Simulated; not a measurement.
All-electron atom: Rf12+ in [Rn] 5f6 (the NIST ground configuration).

All-electron calculation, scalar-relativistic Kohn-Sham, r2SCAN, spin-polarised, spherical densities, finite nucleus; open shells are filled with parallel spins first (spin-orbit coupling, left out, can overturn this in heavy ions); meta-GGA in the generalised Kohn-Sham scheme; Fermi nuclear charge, rms radius 5.95 fm (estimated from 0.836 A^(1/3) + 0.57 fm). Program: a radial shooting solver on a logarithmic mesh with Libxc functionals.

Energy parts (hartree):
part                       energy
total                 -38421.5584
kinetic                48074.6084
electron-nucleus      -99107.0286
Hartree                13193.3581
exchange-correlation    -582.4964

Orbitals (lengths in bohr, moments of r in powers of bohr):
orbital	occ.	eigenvalue (hartree)	<r^2>	<1/r>	<r>	<r^4>
1s up	1	-5808.195	0.0001811	156.3	0.01124	9.869e-08
1s down	1	-5808.195	0.0001811	156.3	0.01124	9.869e-08
2s up	1	-1150.110	0.002659	36.95	0.04711	0.00001263
2s down	1	-1150.110	0.002659	36.95	0.04711	0.00001263
2p up	3	-908.0049	0.002577	28.36	0.04577	0.00001339
2p down	3	-908.0034	0.002577	28.36	0.04577	0.00001339
3s up	1	-308.8191	0.01712	13.41	0.1221	0.0004442
3s down	1	-308.7421	0.01711	13.41	0.1221	0.0004440
3p up	3	-243.2300	0.01948	11.05	0.1294	0.0005949
3p down	3	-243.1460	0.01948	11.06	0.1294	0.0005947
3d up	5	-196.7962	0.01647	10.07	0.1188	0.0004708
3d down	5	-196.7311	0.01646	10.07	0.1187	0.0004706
4s up	1	-91.01977	0.07697	5.880	0.2612	0.008438
4s down	1	-90.98647	0.07703	5.876	0.2613	0.008447
4p up	3	-69.63836	0.09348	4.977	0.2870	0.01265
4p down	3	-69.61996	0.09350	4.975	0.2870	0.01265
4d up	5	-51.85215	0.1009	4.476	0.2964	0.01547
4d down	5	-51.82579	0.1009	4.475	0.2964	0.01543
4f up	7	-34.40813	0.09362	4.130	0.2844	0.01497
4f down	7	-34.34556	0.09355	4.130	0.2844	0.01491
5s up	1	-28.30426	0.3063	2.744	0.5239	0.1297
5s down	1	-28.10164	0.3042	2.760	0.5219	0.1281
5p up	3	-21.31618	0.3929	2.328	0.5924	0.2159
5p down	3	-21.05013	0.3909	2.340	0.5906	0.2144
5d up	5	-14.92619	0.4997	2.007	0.6654	0.3610
5d down	5	-14.63467	0.4999	2.012	0.6650	0.3634
5f up	6	-8.81884	0.7094	1.636	0.7864	0.7845
5f down	0	-8.54150	0.7229	1.627	0.7927	0.8240
6s up	1	-10.40651	1.163	1.333	1.024	1.838
6s down	1	-10.23680	1.188	1.311	1.035	1.919
6p up	3	-8.18542	1.554	1.122	1.184	3.281
6p down	3	-8.07851	1.586	1.105	1.196	3.410

The highest occupied level is 6p down at -219.83 eV. The configuration is held as typed, so some empty levels lie below it. Spin moment in Bohr magnetons: 6. Summed over all electrons, <r^2> = 27.36 bohr^2, which gives a Langevin (diamagnetic) susceptibility term of -21.7 x 10^-6 cm^3/mol. The density falls to 0.001 e/bohr^3 at r = 2.43 bohr. The electron density at the nucleus is 1.95e+07 e/bohr^3 (large components only).

Time and hardware: the run behind this took 0.28 s on one thread (processor not recorded).
